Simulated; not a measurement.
Results at the PBE0-D4/def2-TZVP geometry: HOMO energy (PBE0/def2-TZVPP) -7.45 eV; HOMO–LUMO gap (PBE0/def2-TZVPP) 6.55 eV; HOMO energy (ωB97M-V/def2-TZVPP) -9.66 eV.

Each molecule was computed in one conformer, which needn't be the lowest.

Q: Which molecule gave them?
A. `C=N[CH2][GaH][OH]`
B. `[SiH3]C1[SiH2]N[SiH2]1`
C. `O=CB[TeH]`
D. `[NH2][AlH][CH]=O`

A: A. The others give `[NH2][AlH][CH]=O`: -6.46, 4.52, -8.74; `[SiH3]C1[SiH2]N[SiH2]1`: -7.54, 7.10, -9.82; `O=CB[TeH]`: -7.10, 5.02, -9.43.

Wall-clock times of runs on species here: PBE0-D4/def2-TZVP vibrational analysis (2 runs), 96 s to 3 min each. They ran on 2 threads of Arm Neoverse N1 or Arm Neoverse V1. Shared hosts; development build.
